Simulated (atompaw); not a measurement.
# How hard is this californium PAW (atompaw) potential?

```json
{
  "Element": "californium (Cf)",
  "Generator": "atompaw 4.2.0.5",
  "Type": "PAW",
  "Functional": "PBEsol",
  "Relativity": "scalar-relativistic",
  "Frozen core": "[Xe] 4f14 5d10 6s2",
  "Valence charge": "18",
  "Reference configuration": "5f10 6p6 6d1 7s1 7p0",
  "Partial waves": "7s (bound): rc 3.00 bohr; 7s channel at 3.2 Ry: rc 3.00 bohr; 6p (bound): rc 3.00 bohr; 7p (bound, empty): rc 2.95 bohr; 6d (bound): rc 3.00 bohr; 6d channel at 2.85 Ry: rc 3.00 bohr; 5f (bound): rc 1.10 bohr; 5f channel at 0.7 Ry: rc 1.10 bohr",
  "Local potential": "troulliermartins scheme with l = 4 at 0 Ry, radius 2.65 bohr",
  "Core correction": "smooth core density matched at 2.85 bohr",
  "Augmentation charge": "sinc compensation charge, radius 2.80 bohr; PAW radius 3.00 bohr; waves and projectors: custom polynom gramschmidtortho"
}
```

The pseudo-atom Hamiltonian at the reference potential is diagonalised in spherical Bessel functions j_l(qr) that vanish at 20 bohr, with q² up to the cutoff. All-electron valence levels (Ry): 7s -0.2962, 6p -1.7670, 7p -0.0720, 6d -0.0594, 5f -0.2891.

Problem. How do the lowest levels (Ry) of each channel move with the cutoff, and are there ghosts?

Solution.

```json
{"cutoff (Ry)": "8", "s #1": "-24.5274", "s #2": "-0.2960", "p #1": "-1.7654", "p #2": "-0.0716", "d #1": "-0.0582", "f #1": "0.0819", "f #2": "0.1994", "Σ f·Δε (mRy)": "3721.4"}
{"cutoff (Ry)": "18", "s #1": "-26.8976", "s #2": "-0.2962", "p #1": "-1.7670", "p #2": "-0.0718", "d #1": "-0.0594", "f #1": "0.0819", "f #2": "0.1991", "Σ f·Δε (mRy)": "3710.5"}
{"cutoff (Ry)": "35", "s #1": "-27.4409", "s #2": "-0.2962", "p #1": "-1.7670", "p #2": "-0.0718", "d #1": "-0.0594", "f #1": "0.0819", "f #2": "0.1984", "Σ f·Δε (mRy)": "3709.8"}
{"cutoff (Ry)": "55", "s #1": "-27.4433", "s #2": "-0.2962", "p #1": "-1.7670", "p #2": "-0.0718", "d #1": "-0.0594", "f #1": "0.0655", "f #2": "0.0848", "Σ f·Δε (mRy)": "3546.1"}
{"cutoff (Ry)": "80", "s #1": "-27.4438", "s #2": "-0.2962", "p #1": "-1.7670", "p #2": "-0.0718", "d #1": "-0.0594", "f #1": "-0.2668", "f #2": "0.0821", "Σ f·Δε (mRy)": "223.5"}
{"cutoff (Ry)": "120", "s #1": "-27.4439", "s #2": "-0.2962", "p #1": "-1.7670", "p #2": "-0.0718", "d #1": "-0.0594", "f #1": "-0.2845", "f #2": "0.0821", "Σ f·Δε (mRy)": "46.0"}
{"cutoff (Ry)": "200", "s #1": "-27.4439", "s #2": "-0.2962", "p #1": "-1.7670", "p #2": "-0.0718", "d #1": "-0.0594", "f #1": "-0.2888", "f #2": "0.0821", "Σ f·Δε (mRy)": "3.2"}
{"cutoff (Ry)": "350", "s #1": "-27.4439", "s #2": "-0.2962", "p #1": "-1.7670", "p #2": "-0.0718", "d #1": "-0.0594", "f #1": "-0.2891", "f #2": "0.0821", "Σ f·Δε (mRy)": "0.1"}
{"cutoff (Ry)": "400", "s #1": "-27.4439", "s #2": "-0.2962", "p #1": "-1.7670", "p #2": "-0.0718", "d #1": "-0.0594", "f #1": "-0.2891", "f #2": "0.0821", "Σ f·Δε (mRy)": "0.0"}
```

Result: ghost state, extra bound levels that the all-electron valence spectrum of the same l lacks: s at -373.4 eV (a true bound ghost makes a file unfit for plane-wave use); 10 mRy is reached at 160 Ry and 1 mRy at 260 Ry.

Run time: the atompaw run behind this took 67 s of wall time on one thread (processor not recorded).
